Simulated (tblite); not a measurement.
C₆H₁₁FO₂S.
SMILES with atom numbers: `[CH3:1][CH2:2][C@@H:3]1[CH2:4][CH2:5][S:6](=[O:7])(=[O:8])[C@@H:9]1[F:10]` (hydrogens: H11, H12, H13 on C1; H14, H15 on C2; H16 on C3; H17, H18 on C4; H19, H20 on C5; H21 on C9)

Structure used (GFN2-xTB), in Å, numbered top down from 1:
```
atom  x, y, z in Å
C1    -2.7329   -0.0358    0.0867
C2    -1.5351    0.1980   -0.8260
C3    -0.2182    0.2987   -0.0502
C4     0.9692    0.6443   -0.9648
C5     2.2141    0.7017   -0.1043
S6     1.9254   -0.6101    1.1424
O7     1.8772   -0.0192    2.4512
O8     2.7968   -1.7275    0.9433
C9     0.1751   -0.9878    0.6467
F10    0.1731   -2.0508   -0.2042
H11   -2.6750   -1.0120    0.5600
H12   -2.7788    0.7246    0.8630
H13   -3.6537    0.0062   -0.4889
H14   -1.4611   -0.6164   -1.5487
H15   -1.6776    1.1280   -1.3800
H16   -0.3049    1.0644    0.7280
H17    0.7938    1.5903   -1.4789
H18    1.0700   -0.1410   -1.7170
H19    3.1307    0.4755   -0.6369
H20    2.3045    1.6340    0.4448
H21   -0.4016   -1.2479    1.5332
```

Calculated harmonic vibrations of the isolated species, GFN2-xTB (tblite), most abundant isotopes, no scaling. Against measured fundamentals such values can be off by several per cent, at times by over 20. One conformer, not necessarily the lowest.

Harmonic wavenumbers (cm⁻¹): 42.0, 66.8, 134.3, 167.7, 182.4, 226.0, 249.8, 278.2, 330.2, 338.2, 398.2, 417.3, 481.7, 515.5, 607.0, 668.0, 745.3, 808.3, 832.3, 880.0, 936.8, 974.2, 996.4, 1026.5, 1055.8, 1057.0, 1089.2, 1122.1, 1131.8, 1144.7, 1155.2, 1171.9, 1217.5, 1240.3, 1258.0, 1267.1, 1269.9, 1318.7, 1328.7, 1348.1, 1418.0, 1425.4, 1476.4, 1486.5, 1498.0, 1504.5, 2944.4, 2981.3, 2985.8, 2992.9, 2994.8, 2999.7, 3034.2, 3037.7, 3048.7, 3054.3, 3056.7.

A = 2043, B = 820.3, C = 772.2 MHz; mass 166.046 u (most abundant isotopes); point group C1, symmetry number 1.

**Question.** What is the zero-point energy?

**Answer.** Half the sum of the wavenumbers: 36709 cm⁻¹ = 439.14 kJ/mol.

**Question.** Give the ideal-gas entropy at 298.15 K and 1 bar in the rigid-rotor, harmonic-oscillator model (classical rotation).

**Answer.** Translation 172.61, rotation 125.09, vibration 128.42: S = 426.1 J/(mol K).

**Question.** And Cp and H(298.15 K) − H(0)?

**Answer.** Cp = 173.23 J/(mol K), of which vibrations give 139.97 (their classical limit is 57 R = 473.9); H(298.15 K) − H(0) = 30.54 kJ/mol without the zero-point energy, 20.63 from vibrations.

**Question.** Which modes carry the vibrational entropy at 298.15 K?

**Answer.** 42.0 cm⁻¹: 21.60; 66.8 cm⁻¹: 17.76; 134.3 cm⁻¹: 12.06; 167.7 cm⁻¹: 10.30; 182.4 cm⁻¹: 9.64; 226.0 cm⁻¹: 7.99 J/(mol K); the other 51 give 49.07 together.

**Question.** What must be added to the electronic energy to get the Gibbs energy at 298.15 K and 1 bar?

**Answer.** ZPE + [H(298.15 K) − H(0)] − T·S = 439.14 + 30.54 − 127.05 = 342.63 kJ/mol.

Hindered rotation and anharmonicity are outside this model. Other conformers, if any are populated, would add a mixing term that is left out. The structure is chiral; the term R ln 2 for an equal mix with its mirror image is left out.

Time: 1.2 s of wall time. Hardware: one thread, Intel Xeon Platinum 8488C (x86_64), on a shared host. This covers the Hessian and the dipole derivatives.
